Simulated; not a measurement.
Reactions of C₇H₁₂O₂, SMILES `CC(=O)CC(=O)C(C)C`.

Computed with an electronic-structure code on PBE0-D4/def2-TZVP structures; ΔE is electronic, products minus reactants. CCSD(T)/CBS is the MP2 limit (def2-TZVPP, def2-QZVPP) plus CCSD(T) − MP2 in def2-TZVPP, frozen cores. This one scheme is used for every species, atoms too. DFT in def2-TZVPP. No spin–orbit coupling; open shells (•) take unrestricted orbitals. Spin–orbit coupling would lower the free atoms: a little for C, O. Elements past krypton have def2 core potentials. For Cd, Ge outer-core shells are correlated without core-valence functions, so the limit isn't a true one: a few kJ/mol of doubt a bond, and 10 to 20 or more in all where bonds break to atoms. Scalar relativity is left out up to krypton. Each species was taken in one conformer, which may not be the lowest.

```csv
reaction,MP2/CBS(def2) (kJ/mol),B2PLYP (kJ/mol),HF/CBS(def2) (kJ/mol),ωB97X-V (kJ/mol)
`CC(=O)CC(=O)C(C)C` + `OBS` → `CSBO` + `CCC(=O)CC(C)=O`,15,10,10,13
`CC(=O)CC(=O)C(C)C` + `CC(C)C` → `CC(C)C(=O)CC(=O)C(C)(C)C` + CH₄,-17,-2,15,-10
`CC(=O)CC(=O)C(C)C` → `CCC(=O)CC(C)=O` + `[CH2]` (triplet),453,424,284,447
`CC(=O)CC(=O)C(C)C` → 7 C• + 12 H• + 2 O•,9066,8823,6536,8921
`CC(=O)CC(=O)C(C)C` + H₂ → `CC(=O)CC=O` + `CCC`,-11,-32,-56,-20
`CC(=O)CC(=O)C(C)C` + `[OH][GeH2][F]` → `[CH3][GeH]([OH])[F]` + `CCC(=O)CC(C)=O`,-47,-49,-48,-45
`CC(=O)CC(=O)C(C)C` + `CC(C)C` → `CC(=O)CC(=O)CC(C)C` + `CCC`,7,5,4,6
`CC(=O)CC(=O)C(C)C` + `C[SiH2]O` → `C[SiH2]OC(C)=O` + `CC(=O)C(C)C`,-34,-44,-54,-44
`CC(=O)CC(=O)C(C)C` + NH₃ → `CC(C)C(N)=O` + `CC(C)=O`,-41,-54,-64,-50
`CC(=O)CC(=O)C(C)C` + `[NH2][Cd][OH]` → `CC(C)[O][Cd][NH2]` + `CC(=O)CC=O`,79,61,54,65
```

(1) Give the CCSD(T)/CBS values in the same order. (Best estimate.)

Largest T1 diagnostic: 0.016, for `[NH2][Cd][OH]`.

Answers

(1) The program gave: 15, -13, 439, 8896, -18, -47, 6, -36, -41, 70 kJ/mol.

Wall-clock times of runs on species here (2 to 30 atoms): PBE0-D4/def2-TZVPP single point (22 runs), 0.05 to 13 s each on 2 to 11 threads, plus one NVIDIA H100 GPU for 8 of the runs; PBE0-D4/def2-TZVP vibrational analysis (16 runs), 0.15 s to 2.6 min each on 2 to 4 threads, plus one NVIDIA H100 GPU for 2 of the runs. They ran on various AMD EPYC, Arm Neoverse and Intel Xeon processors (where recorded). Some hosts and some GPUs were shared, so the times are rough. The program was a development build.
